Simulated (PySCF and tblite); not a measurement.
The numbers below are computed, except where a source is named.
System: C₇H₁₁ClSi, numbered as in [CH3:1][Si:2]([CH3:3])([Cl:4])[CH:5]1[CH:6]=[CH:7][CH:8]=[CH:9]1.

Geometries: GFN2-xTB; energies: PBE/pcSseg-1 + D3(BJ); zero-point and thermal terms from GFN2-xTB harmonic modes (soft modes blended into free rotors). Rates follow Eyring's equation with the number of equivalent paths and no tunnelling. Programs: tblite and PySCF.

Tunnelling of the moving H, left out here, will speed the real process. DFT energies on a tight-binding saddle of a bond shift can be off by several kcal/mol.

(1) How high is the barrier to the shift of H on C5 from C5 to C9, through which structure does it pass, and what rate follows at 298 K?

## Answers

(1) The electronic barrier is 26.1 kcal/mol and ΔG‡(298 K) 23.6 kcal/mol, over a C1 saddle with an imaginary mode of 1093i cm⁻¹ (GFN2-xTB). With 1 equivalent path, k is 3.4×10⁻⁵ s⁻¹, a mean lifetime of the start of 8.1 h against this motion. The end lies 1.9 kcal/mol above the start in free energy.
